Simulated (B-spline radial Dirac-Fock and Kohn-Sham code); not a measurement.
M4 emission of Md

System: the Md atom, configuration [Rn] 5f13 7s2.

Calculated with a radial atomic solver, using one-electron (LDA, Dirac) transition rates at Dirac-Fock energies.

```
 line  multipole  energy (eV)  rate (s⁻¹)  share (%)
M4-N2         E1       3065.3    2.03e+13       3.91
M4-N3         E1       3463.0    1.54e+12      0.296
M4-N6         E1            –    4.45e+14       85.5
M4-O2         E1       4502.2    5.03e+12      0.967
M4-O3         E1       4603.9    3.85e+11     0.0740
M4-P2         E1       4853.0    8.33e+11      0.160
M4-O6         E1       4885.7    4.70e+13       9.04
```

The listed lines hold 100.0 % of the radiative rate. A dash stands for an energy that rests on an unreliable hole state. The radiative width is 0.342 eV in the length form and 0.345 eV in the velocity form; the two differ because the transition energies are not eigenvalue differences of the potential that gave the orbitals.
